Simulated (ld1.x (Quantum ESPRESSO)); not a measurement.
## Building the RRKJ potential for strontium (Sr) (PBE, fully relativistic).

| Property | Result |
| --- | --- |
| Element | Sr |
| Generator | ld1.x (Quantum ESPRESSO) 7.5 |
| Type | norm-conserving RRKJ (Kleinman–Bylander form) |
| Functional | PBE |
| Relativity | fully relativistic |
| Frozen core | [Kr] |
| Valence charge | 2 |
| Reference configuration | 4d0 5s2 5p0 |
| Partial waves | 5s (bound): rc 3.10 bohr; 4d (bound, empty): rc 2.35 bohr; 5p (bound, empty): rc 4.20 bohr |
| Local potential | the p channel |
| Core correction | Bessel-smoothed model core inside 2.10 bohr |

Open shells are filled in proportion to 2j + 1 (rel_dist='average').

All-electron outer shells of the reference configuration (PBE, scalar-relativistic, ld1.x):

```
shell  level (eV)  outermost node (bohr)  outermost maximum (bohr)
   4s      -40.90                   0.59                      1.19
   4p      -22.82                   0.61                      1.33
   5s       -3.53                   1.65                      3.72
   5p       -1.28                   1.96                      4.83
   4d       -1.28                   0.65                      2.12
```

**Question.** Is a potential produced?

**Answer.** No. ld1.x (Quantum ESPRESSO) 7.5 stopped with "compute_chi: n is too large": the Bessel-function wave could not be built (negative determinant in compute_phi), and the routine for χ then failed on it.

Timing: the calculation behind this lasted 0.17 s of wall time on one thread (processor not recorded).
